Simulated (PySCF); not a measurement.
An unknown is described by computed data only.

Formula: C6H4ClF.

| Property | Result |
| --- | --- |
| 13C NMR | chemical shifts (computed TMS as zero) by class: 166.1 (1 C), 136.9 (1 C), 133.0 (1 C), 132.0 (1 C), 129.1 (1 C), 121.7 (1 C) ppm [GIAO PBE0/pcSseg-1] |
| NMR, other nuclei | isotropic shieldings of nuclei other than C and H, by class: 290 (1 F), 760 (1 Cl) ppm [GIAO PBE0/pcSseg-1] |
| Rotational structure | rotational constants A, B, C: 2.927, 1.552, 1.014 GHz [PBE0-D3(BJ)/def2-SVP] |
| 1H NMR | chemical shifts (computed TMS as zero) by class: 7.51 (1 H), 7.30 (1 H), 7.20 (1 H), 7.18 (1 H) ppm [GIAO PBE0/pcSseg-1] |
| Dipole | 2.50 D [PBE0/pcSseg-1] |

The electronic properties come from PySCF, for the isolated species, density fitting. Levels stand in brackets. Geometry: PBE0-D3(BJ)/def2-SVP; no solvent, vibrations or thermal averaging. NMR values are class means; diastereotopic atoms form classes of their own.

Question: What is the compound? Reason from the data.

Answer: Numbering: `[F:1][c:2]1[cH:3][cH:4][cH:5][cH:6][c:7]1[Cl:8]`. Its formula, C6H4ClF, gives 4 degrees of unsaturation: 1 ring and 3 π bonds in the structure found (Kekulé form). 6 carbons fall into 6 classes; from least to most shielded: aromatic C–F carbon [C2] (166.1 ppm), aromatic CH carbon [C6] (136.9 ppm), aromatic CH carbon [C4] (133.0 ppm), aromatic C–Cl carbon [C7] (132.0 ppm), aromatic CH carbon [C5] (129.1 ppm), aromatic CH carbon [C3] (121.7 ppm). Hydrogen classes from least to most shielded: 1 H on an aromatic CH carbon, C6 (7.51 ppm), 1 H on an aromatic CH carbon, C4 (7.30 ppm), 1 H on an aromatic CH carbon, C3 (7.20 ppm), 1 H on an aromatic CH carbon, C5 (7.18 ppm). The other shieldings belong to: 290 ppm, aryl fluorine [F1]; 760 ppm, aryl chlorine [Cl8]. The optimised geometry has point group Cs and is an asymmetric top. Structure: `FC1=CC=CC=C1Cl`. The assignments are read from this structure; whether some other isomer fits the data as well wasn't checked.

Wall time of the runs with 12 atoms in the input: PBE0/pcSseg-1 NMR shielding, 20 s; PBE0-D3(BJ)/def2-SVP geometry optimisation, 66 s. They ran on one thread of Intel Xeon at 2.3 GHz. This isn't a like-for-like benchmark. The hosts were shared, so the times are rough.
